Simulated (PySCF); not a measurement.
This PySCF input asks for the NMR shieldings of `CCCn1cc(C#N)c(C)n1`, C8H11N3; the geometry comes from GFN2-xTB.

```python
import basis_set_exchange as bse
import numpy as np
from pyscf import gto, dft
from pyscf.prop import nmr

atoms = """
C    -2.738974    0.599857   -0.308223
C    -2.308747   -0.858527   -0.399738
C    -1.317600   -1.244386    0.703085
N    -0.066536   -0.555387    0.543643
C     0.385629    0.503775    1.230069
C     1.610503    0.845650    0.676710
C     2.478364    1.875044    1.052241
N     3.207750    2.712585    1.342289
C     1.803528   -0.096048   -0.372118
C     2.959020   -0.188817   -1.297575
N     0.778127   -0.919388   -0.422963
H    -3.432319    0.837549   -1.110837
H    -3.233208    0.798086    0.640904
H    -1.880618    1.262452   -0.396444
H    -1.834026   -1.043730   -1.364447
H    -3.181962   -1.507260   -0.318850
H    -1.722676   -0.998499    1.687345
H    -1.117239   -2.317895    0.651759
H    -0.155483    0.940087    2.045712
H     2.791389   -0.991692   -2.009574
H     3.874598   -0.384617   -0.740434
H     3.090070    0.750546   -1.833402
"""
names = dict.fromkeys(["C", "N", "H"], "pcSseg-1")
basis = {el: gto.basis.parse(bse.get_basis(n, elements=[el], fmt="nwchem")) for el, n in names.items()}
mol = gto.M(atom=atoms, basis=basis, charge=0, verbose=0)
mf = dft.RKS(mol, xc="PBE0")
mf.grids.level = 2
mf.grids.alignment = dft.numint.BLKSIZE   # the property module wants whole blocks of grid points
mf.conv_tol = 1e-9
mf.kernel()

calc = nmr.RKS(mf)   # GIAO
C = mf.mo_coeff
Co = C[:, mf.mo_occ > 0]
resp = mf.gen_response(singlet=True, hermi=2)
def vind(x):   # induced exchange potential for any number of trial vectors
    d = np.einsum("pi,xij,qj->xpq", C, 2 * x.reshape(-1, C.shape[1], Co.shape[1]), Co, optimize=True)
    return np.einsum("xpq,pi,qj->xij", resp(d - d.transpose(0, 2, 1)), C, Co, optimize=True).ravel()
mo1, _ = nmr.rhf.solve_mo1(calc, with_cphf=vind)
sigma = calc.kernel(mo1)
for i, s in enumerate(sigma):   # ppm
    w = np.linalg.eigvalsh((s + s.T) / 2)
    print("%2d %-2s iso %8.1f  s11 %8.1f  s22 %8.1f  s33 %8.1f" % (i, mol.atom_pure_symbol(i), w.mean(), *w))
```

Question: What does it print?

Answer: 
```
 0 C  iso    173.9  s11    160.4  s22    174.8  s33    186.6
 1 C  iso    159.0  s11    151.9  s22    153.2  s33    172.0
 2 C  iso    130.5  s11    109.7  s22    125.6  s33    156.3
 3 N  iso     33.5  s11    -64.9  s22     37.8  s33    127.7
 4 C  iso     44.7  s11    -32.0  s22     41.8  s33    124.3
 5 C  iso     89.5  s11     27.9  s22     92.0  s33    148.6
 6 C  iso     68.3  s11    -46.3  s22    -41.9  s33    293.0
 7 N  iso    -55.2  s11   -227.8  s22   -160.3  s33    222.3
 8 C  iso     27.3  s11    -46.5  s22      4.1  s33    124.2
 9 C  iso    171.4  s11    158.4  s22    165.7  s33    190.0
10 N  iso    -71.6  s11   -282.3  s22    -75.1  s33    142.7
11 H  iso     30.6  s11     25.8  s22     27.5  s33     38.5
12 H  iso     31.1  s11     27.5  s22     28.3  s33     37.5
13 H  iso     31.0  s11     25.4  s22     32.5  s33     35.2
14 H  iso     29.6  s11     24.9  s22     29.0  s33     34.8
15 H  iso     30.2  s11     25.1  s22     28.3  s33     37.1
16 H  iso     28.3  s11     24.0  s22     28.1  s33     32.7
17 H  iso     27.2  s11     22.7  s22     26.4  s33     32.4
18 H  iso     24.2  s11     21.6  s22     23.8  s33     27.2
19 H  iso     29.1  s11     24.0  s22     28.2  s33     35.1
20 H  iso     29.1  s11     24.6  s22     27.5  s33     35.3
21 H  iso     29.1  s11     24.7  s22     27.7  s33     34.9
```

These numbers come from an equivalent density-fitted implementation of the same equations, which agrees with the script to about 0.01 ppm for H and up to a few tenths of a ppm for heavy atoms, so last digits may differ.

Question: Turn these shieldings into chemical shifts. Chemical shifts δ = σref − σ; 13C (186.93 ppm) and 1H (31.72 ppm) vs TMS; NH3 for 15N (267.73 ppm), all at this level.

Answer: Averaging equivalent atoms: C 8: 159.7; C 4: 142.2; C 6: 118.6; C 5: 97.4; C 2: 56.4; C 1: 27.9; C 9: 15.6; C 0: 13.0; N 10: 339.3; N 7: 323.0; N 3: 234.2; H 18: 7.49; H 16/17: 3.99; H 19/20/21: 2.61; H 14/15: 1.84; H 11/12/13: 0.80 ppm. Experimental scales use liquid or dissolved standards, which lie at an offset from isolated NH3 (liquid NH3: subtract about 20 ppm). Unscaled 15N shifts of sp2 nitrogen come out 20 to 40 ppm too high even then.

Size and cost of the density-fitted run: 242 basis functions, 93 s wall time on 1 thread of an Arm Neoverse N1, shared host; peak memory 1.1 GiB.
